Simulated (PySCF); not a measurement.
Species: C6H8Ge.
Structure used (GFN2-xTB), in Å, numbered top down from 1:
```xyz
15
C6H8Ge angstrom
C     -3.791   -0.160    0.509
C     -2.749   -0.093   -0.257
C     -1.688   -0.075   -1.000
Ge    -0.173   -1.282   -0.754
C      1.392   -0.267   -0.421
C      2.365    0.414   -0.212
C      3.541    1.219    0.038
H     -4.637   -0.781    0.263
H     -3.866    0.416    1.417
H     -1.600    0.647   -1.802
H      0.071   -2.083   -2.007
H     -0.399   -2.225    0.390
H      4.266    1.078   -0.762
H      3.996    0.928    0.985
H      3.267    2.273    0.086
```

The closed-shell ground state was solved at several levels (PySCF, density fitting, gas phase). The calculation is non-relativistic and has no spin–orbit coupling, an omission that weighs most on germanium.

| level | basis functions | HOMO (eV) | LUMO (eV) | gap (eV) | dipole (D) |
| --- | --- | --- | --- | --- | --- |
| CAM-B3LYP/def2-SVPD | 222 | -8.56 | 0.96 | 9.52 | 1.01 |
| PBE0/pcSseg-1 | 183 | -7.27 | -0.05 | 7.22 | 1.03 |

**Question.** What might B3LYP/pcJ-1 (pcSseg-1 on Ge) (283 basis functions) give for the same quantities?

**Answer.** HOMO -7.03 eV, LUMO -0.24 eV, gap 6.79 eV, dipole 1.01 D.

**Question.** Over all these levels, which gives the widest orbital gap and which the narrowest?

**Answer.** CAM-B3LYP/def2-SVPD (range-separated hybrid) has the widest, 9.52 eV, and B3LYP/pcJ-1 (pcSseg-1 on Ge) (global hybrid, 20 % exact exchange) the narrowest, 6.79 eV. Functional and basis both differ between the two, so the spread mixes both effects.

**Question.** How far do the dipole and the HOMO energy spread over the levels?

**Answer.** The dipole runs from 1.01 to 1.03 D (mean 1.02 D) and the HOMO from -8.56 to -7.03 eV.

One conformer stands for the species.

Cost: 3 timed runs behind this (inputs of 15 atoms) took 48 s to 2.4 min of wall time each, on one thread of Arm Neoverse N1. For example: PBE0/pcSseg-1 NMR shielding, 48 s; TDDFT CAM-B3LYP/def2-SVPD, 1.7 min. This isn't a like-for-like benchmark. The hosts were shared with other jobs, which can slow a run.
